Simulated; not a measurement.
La2+, configuration [Kr] 4d10 5s2 5p5 5d2 (not the ground configuration).

Method: non-relativistic Kohn-Sham, r2SCAN, spin-polarised, spherical densities, point nucleus; open shells are filled with parallel spins first (spin-orbit coupling, left out, can overturn this in heavy ions); meta-GGA in the generalised Kohn-Sham scheme; relativity is left out, which matters for an element this heavy; computed with a radial shooting solver on a logarithmic mesh with Libxc functionals.

Energy parts (eV):
| part | energy |
|---|---|
| total | -223748.10 |
| kinetic | 223675.07 |
| electron-nucleus | -528722.64 |
| Hartree | 86652.15 |
| exchange-correlation | -5352.67 |

Orbitals (lengths in bohr, moments of r in powers of bohr; r(90%) holds 90 % of the orbital's charge):
\begin{tabular}{lrrrrr}
orbital & occ. & eigenvalue (eV) & r(90%) & <r^2> & <r> \\ \hline
1s up & 1 & -36999.17 & 0.0474 & 0.0009499 & 0.02665 \\
1s down & 1 & -36999.08 & 0.0474 & 0.0009499 & 0.02665 \\
2s up & 1 & -5756.753 & 0.175 & 0.01531 & 0.1142 \\
2s down & 1 & -5756.604 & 0.175 & 0.01531 & 0.1142 \\
2p up & 3 & -5435.569 & 0.157 & 0.01146 & 0.09714 \\
2p down & 3 & -5435.413 & 0.157 & 0.01146 & 0.09714 \\
3s up & 1 & -1248.970 & 0.438 & 0.1021 & 0.2992 \\
3s down & 1 & -1248.900 & 0.438 & 0.1021 & 0.2991 \\
3p up & 3 & -1110.694 & 0.432 & 0.09691 & 0.2894 \\
3p down & 3 & -1110.590 & 0.432 & 0.09690 & 0.2894 \\
3d up & 5 & -854.1421 & 0.406 & 0.07990 & 0.2605 \\
3d down & 5 & -853.9859 & 0.406 & 0.07990 & 0.2605 \\
4s up & 1 & -265.9979 & 0.979 & 0.5260 & 0.6833 \\
4s down & 1 & -265.7328 & 0.980 & 0.5264 & 0.6837 \\
4p up & 3 & -214.3158 & 1.02 & 0.5647 & 0.7053 \\
4p down & 3 & -214.0488 & 1.02 & 0.5648 & 0.7055 \\
4d up & 5 & -124.2444 & 1.14 & 0.6752 & 0.7635 \\
4d down & 5 & -123.9247 & 1.14 & 0.6730 & 0.7627 \\
5s up & 1 & -51.6352 & 2.33 & 2.959 & 1.626 \\
5s down & 1 & -49.5236 & 2.31 & 2.917 & 1.614 \\
5p up & 3 & -37.4995 & 2.61 & 3.660 & 1.804 \\
5p down & 2 & -35.1466 & 2.58 & 3.596 & 1.787 \\
4f up & 0 & -21.9365 & 1.83 & 1.478 & 1.073 \\
4f down & 0 & -21.0719 & 1.75 & 1.369 & 1.039 \\
5d up & 2 & -16.8383 & 3.62 & 6.720 & 2.422 \\
5d down & 0 & -13.9745 & 3.68 & 6.814 & 2.425 \\
6s up & 0 & -13.1465 & 5.39 & 16.00 & 3.786 \\
6p up & 0 & -9.7653 & 6.36 & 22.22 & 4.462 \\
\end{tabular}

The highest occupied level is 5d up at -16.838 eV. The configuration is held as typed, so some empty levels lie below it. The density falls to 0.001 e/bohr^3 at r = 4.03 bohr. Virial ratio -V/T = 2.00033.

Cost: the run behind this took 0.28 s on one thread (processor not recorded).
